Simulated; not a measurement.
Species: Zr3+. Configuration: [Ar] 3d10 4s1 4p6 4d1 5d1 (not the ground configuration). Method: Dirac Kohn-Sham, RPBE, spin-unpolarised, spherical densities, finite nucleus; open shells fill j = l - 1/2 first; Fermi nuclear charge, rms radius 4.2694 fm; computed with a radial shooting solver on a logarithmic mesh with Libxc functionals.

Spin-orbit splittings of the eigenvalues, e(l+1/2) - e(l-1/2), with zeta = 2 splitting/(2l+1) and mean radii in bohr:

| shell | occ. | splitting (eV) | zeta (eV) | <r> j=l-1/2 | <r> j=l+1/2 |
|---|---|---|---|---|---|
| 2p | 6 | 85.86 | 57.24 | 0.1387 | 0.1430 |
| 3p | 6 | 13.69 | 9.125 | 0.4545 | 0.4648 |
| 3d | 10 | 2.505 | 1.002 | 0.4494 | 0.4529 |
| 4p | 6 | 1.958 | 1.305 | 1.288 | 1.313 |
| 4d | 1 | 0.2287 | 0.09149 | 1.684 | 1.693 |
| 5d | 1 | 0.04354 | 0.01742 | 4.269 | 4.281 |

The run behind this took 0.17 s of wall time on one thread of Arm Neoverse N1. The host was shared with other jobs.
